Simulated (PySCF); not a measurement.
A database entry of computed molecular properties. Lists by class give the value and the number of equivalent atoms.

```json
{
 "formula": "CH3CuNPS",
 "smiles": "[PH3]->[Cu][N]=C=S",
 "charge": 0,
 "multiplicity": 1,
 "geometry_level": "PBE0-D3(BJ)/def2-SVP",
 "atoms_angstrom": [
  ["Cu", -0.01, 0.016, -0.178],
  ["P", 0.006, -0.031, 1.996],
  ["H", 0.071, 1.194, 2.708],
  ["H", 1.054, -0.715, 2.662],
  ["H", -1.092, -0.613, 2.679],
  ["N", -0.012, 0.044, -1.993],
  ["C", 0.033, 0.022, -3.18],
  ["S", 0.087, -0.002, -4.778]
 ],
 "electronic_structure_code": "PySCF",
 "results": {
  "PBE0-D3(BJ)/def2-SVP geometry optimisation, gas phase": {
   "rotational_constants_GHz": [105.202, 0.567, 0.567]
  },
  "CAM-B3LYP/def2-SVPD ground state and vertical TDDFT (core frozen in the response)": {
   "dipole_D": 11.34,
   "homo_eV": -7.14,
   "lumo_eV": -0.41,
   "S1_eV": 4.27,
   "strongest_line_of_15_singlets_eV": 4.86,
   "T1_tda_eV": 4.06,
   "polarisability_au": 97.5,
   "r2_bohr2_about_centre_of_nuclear_charge": 1770.6,
   "singlets_eV_and_f": [
    [4.27, 0.0],
    [4.33, 0.0],
    [4.33, 0.0],
    [4.86, 0.519],
    [5.02, 0.0],
    [5.02, 0.002],
    [5.52, 0.046],
    [5.52, 0.046],
    [5.68, 0.0],
    [5.81, 0.0],
    [5.81, 0.0],
    [5.88, 0.0],
    [5.88, 0.001],
    [6.08, 0.031],
    [6.08, 0.03]
   ],
   "triplets_tda_eV": [4.06, 4.16, 4.16, 4.28]
  },
  "B3LYP/pcSseg-1 (pcSseg-2 on Cu) ground state and GIAO shieldings, non-relativistic": {
   "shift_vs_computed_TMS_C_by_class_ppm": [
    [147.9, 1]
   ],
   "shift_vs_computed_TMS_H_by_class_ppm": [
    [3.6, 3]
   ]
  }
 }
}
```

The principal polarisabilities are 65.3, 65.3 and 162.0 au; their mean is the isotropic value. S1 lies 2.46 eV below the HOMO–LUMO gap. The rotational constants are those of a nearly prolate symmetric top.

Wall-clock times with 8 atoms in the input: B3LYP/pcSseg-1 Cu:pcSseg-2 NMR shielding, 19 s; TDDFT CAM-B3LYP/def2-SVPD, 34 s; PBE0-D3(BJ)/def2-SVP geometry optimisation, 40 s. They ran on one thread of Arm Neoverse V1. The times give a sense of scale, and aren't a controlled comparison. The hosts were shared, so the times are rough.
